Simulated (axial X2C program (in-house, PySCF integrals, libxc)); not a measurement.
# Which molecule has these constants?

Calculated with an in-house all-electron X2C program for linear molecules (integrals from PySCF), spin-free (one-electron X2C) or two-component (2c: spin–orbit coupling with atomic mean-field Coulomb and Gaunt terms, which also bring small scalar terms), in Dyall basis sets with cores contracted in-house; open shells are unrestricted.

A two-component CCSD(T) calculation in a Dyall 3-zeta basis gave Re = 2.680 Å, ωe = 177.5 cm⁻¹, De = 0.52 eV, Ω = 1/2.

Which molecule is it?
A. AlAt⁺
B. AlCl⁺
C. AlF⁺

A. The others have AlF⁺ 1.613 Å and 934.1 cm⁻¹ (Ω = 1/2); AlCl⁺ 2.039 Å and 595.6 cm⁻¹ (Ω = 1/2).

Frozen shells (counts by l): AlAt⁺ At 5s4p3d1f, Al 2s1p, 9 electrons correlated; AlF⁺ Al 2s1p, F 1s, 9 electrons correlated; AlCl⁺ Cl 2s1p, Al 2s1p, 9 electrons correlated. Coupled cluster in natural virtuals with an MP2 remainder. Where the outer core of a metal is frozen, bonds come out longer and ionisation energies lower.

Each entry is the lowest single determinant of a limited PBE0 search at one distance. De goes to single-determinant-based atoms at the same level (for ions the charge split of lowest energy) and is withheld (n/a) where an atom does not fit its ground term or J level. Main or longest-lived isotopes.

Cost: 3 timed runs behind this (inputs of 2 atoms) took 23 to 31 s of wall time each, on one thread of Arm Neoverse V1 or Intel Xeon at 2.3 GHz. The hosts were shared with other jobs.
